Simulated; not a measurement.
Values are calculated unless marked as measured or tabulated.
All-electron atom: the thorium ion Th2+ in [Rn] 5f1 6d1. Code: a radial shooting solver on a logarithmic mesh with Libxc functionals. Model: scalar-relativistic Kohn-Sham, PBE, spin-polarised, spherical densities, finite nucleus; open shells are filled with parallel spins first (spin-orbit coupling, left out, can overturn this in heavy ions); Fermi nuclear charge, rms radius 5.7848 fm.

Local quantities along the radius. ELF = 1/(1 + alpha^2) is the electron localisation function; alpha = (tau - tau_W)/tau_unif compares the Pauli kinetic energy density with that of the uniform gas (summed over spins). tau is taken from the large components.

```
   r/bohr * ELF (the largest magnitude, 1, reaches the edge; | marks zero)
0.0005586 |                                                      *
0.0006503 |                                                      *
0.0007631 |                                                      *
0.0008884 |                                                      *
 0.001034 |                                                      *
 0.001214 |                                                      *
 0.001413 |                                                      *
 0.001645 |                                                      *
 0.001915 |                                                      *
 0.002247 |                                                      *
 0.002616 |                                                      *
 0.003046 |                                                      *
 0.003574 |                                                      *
 0.004161 |                                                      *
 0.004844 |                                                      *
 0.005684 |                                                     *
 0.006617 |                                                     *
 0.007703 |                                                    *
 0.008968 |                                                  *
  0.01052 |                                             *
  0.01225 |                                      *
  0.01426 |                             *
  0.01674 |                     *
  0.01949 |                  *
  0.02268 |                   *
  0.02662 |                         *
  0.03099 |                                *
  0.03608 |                                      *
    0.042 |                                        *
  0.04929 |                                      *
  0.05738 |                               *
   0.0668 |                      *
  0.07839 |                  *
  0.09126 |                       *
   0.1062 |                                *
   0.1247 |                                      *
   0.1451 |                                    *
    0.169 |                           *
   0.1967 |                *
   0.2308 |                   *
   0.2687 |                              *
   0.3128 |                                      *
   0.3671 |                                     *
   0.4274 |                             *
   0.4975 |                  *
   0.5839 |                  *
   0.6797 |                             *
   0.7913 |                                   *
   0.9212 |                                *
    1.081 |                      *
    1.258 |                  *
    1.465 |                       *
    1.719 |                                 *
    2.002 |                                    *
     2.33 |                               *
    2.734 |                    *
    3.183 |         *
    3.706 |   *
    4.314 | *
    5.063 |*
    5.894 *
    6.861 *
    8.052 *
```

On this mesh the ELF has minima near r = 0.019, 0.078, 0.20, 0.58, 1.3 bohr, which separate the shells, and maxima near 0.042 (0.74), 0.12 (0.70), 0.31 (0.70), 0.79 (0.66), 2.0 (0.67).

The calculation behind this took 0.4 s (wall time) on one thread (processor not recorded).
